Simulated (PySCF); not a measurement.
**How a change of structure moves an absorption spectrum**

The calculation used TDDFT PBE0/def2-SVPD, vertical, gas phase, core orbitals frozen in the response in PySCF. Geometries: GFN2-xTB; one conformer of each isolated species. Triplets are in the Tamm–Dancoff approximation. 'Strongest' means the level of largest summed f among the lowest 8 singlets; it needn't be the same kind of state in each.

Parent: `C1C(c2nnc(o2)C)C1`, with lowest singlet excitation energy 5.71 eV, LUMO energy -0.21 eV, energy of the strongest computed level 6.21 eV, mean static polarisability 83.5 au, oscillator strength of the strongest level 0.37. Its spectrum: 217 nm (f 0.000); 200 nm (f 0.373); 184 nm (f 0.003); 179 nm (f 0.014); 172 nm (f 0.001).

(1) Order the derivatives by their lowest singlet excitation, lowest first, with the shift from the parent.
A. CH3 replaced by Cl: `Clc1nnc(C2CC2)o1`
B. cPr replaced by C2H5: `CCc1nnc(C)o1`
C. cPr replaced by SCH3: `CSc1nnc(C)o1`

(1) C (shift -0.29 eV), A (shift -0.05 eV), B (shift +0.03 eV).

```tsv
change	SMILES	Δ S1 (eV)	Δ LUMO (eV)	Δ strongest (eV)	Δ α (au)	Δ f (strongest)
CH3 replaced by Cl	Clc1nnc(C2CC2)o1	-0.05	-0.52	-0.24	+2.1	+0.01
cPr replaced by C2H5	CCc1nnc(C)o1	+0.03	0.00	+0.34	-9.1	-0.06
cPr replaced by SCH3	CSc1nnc(C)o1	-0.29	-0.11	-0.62	+1.6	-0.04
```

S1 falls most with cPr replaced by SCH3 (-0.29 eV), and it rises most with cPr replaced by C2H5 (+0.03 eV). S1 is simply the lowest singlet of each species and needn't be the same kind of state throughout.

Lowest levels of each derivative:
- `Clc1nnc(C2CC2)o1`: 5.66 eV (f 0.000); 5.97 eV (f 0.380); 6.62 eV (f 0.002)
- `CCc1nnc(C)o1`: 5.74 eV (f 0.000); 6.55 eV (f 0.312); 6.92 eV (f 0.014)
- `CSc1nnc(C)o1`: 5.41 eV (f 0.000); 5.59 eV (f 0.329); 5.82 eV (f 0.000)

Cost: 4 timed runs behind this (TDDFT PBE0/def2-SVPD; inputs of 14 to 17 atoms) took 40 to 55 s of wall time each, on one thread of Arm Neoverse V1 or Arm Neoverse V2 (where recorded). Some hosts were shared with other jobs, which can slow a run.
